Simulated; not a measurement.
Reaction (formal exchange of groups at a B–B bond): `CB(C)BN` + `S=CS` → `NBS` + `CB(C)C=S`

Program: an electronic-structure code. Geometries: PBE0-D4/def2-TZVP. ΔE: electronic, gas phase. CCSD(T)/CBS adds triple-zeta CCSD(T) − MP2 to the extrapolated MP2 energy (def2 sets, frozen cores). DFT in def2-TZVPP. B3LYP here is the variant with VWN-RPA as its local correlation; programs differ in this. Each species was taken in one conformer, which may not be the lowest.

```json
{"level": "B3LYP-D4", "ΔE (kJ/mol)": "-116.3"}
{"level": "HF/def2-TZVPP", "ΔE (kJ/mol)": "-134.2"}
{"level": "SCS-MP2/def2-TZVPP", "ΔE (kJ/mol)": "-126.0"}
{"level": "MP2/def2-QZVPP", "ΔE (kJ/mol)": "-126.7"}
```

What does CCSD(T)/CBS give? (Best estimate.)

The calculation gave: -124.8 kJ/mol. The listed levels differ from it by 8.5, -9.4, -1.2, -1.9 kJ/mol.

Largest T1 diagnostic among the species: 0.018.

In def2-TZVPP, CCSD(T) changes the Hartree–Fock value by +8.3 kJ/mol (the triples alone add +1.9 kJ/mol) and MP2 changes it by +6.7 kJ/mol. From PBE to PBE0 (25 % exact exchange), in def2-TZVPP and without D4, ΔE moves by −8.0 kJ/mol.

CCSD(T)/CBS has its own doubt, a few kJ/mol and more with outer-core shells, so smaller differences from it don't rank the levels.

Wall times of runs on species here (5 to 14 atoms): PBE0-D4/def2-TZVPP single point (4 runs), 1.6 to 3.1 s each; CCSD(T)/def2-TZVPP single point (4 runs), 10 s to 2.8 min each. They ran on 2 to 4 threads of Arm Neoverse V1 or Arm Neoverse V2 (where recorded). Some hosts were shared, and the program was a development build.
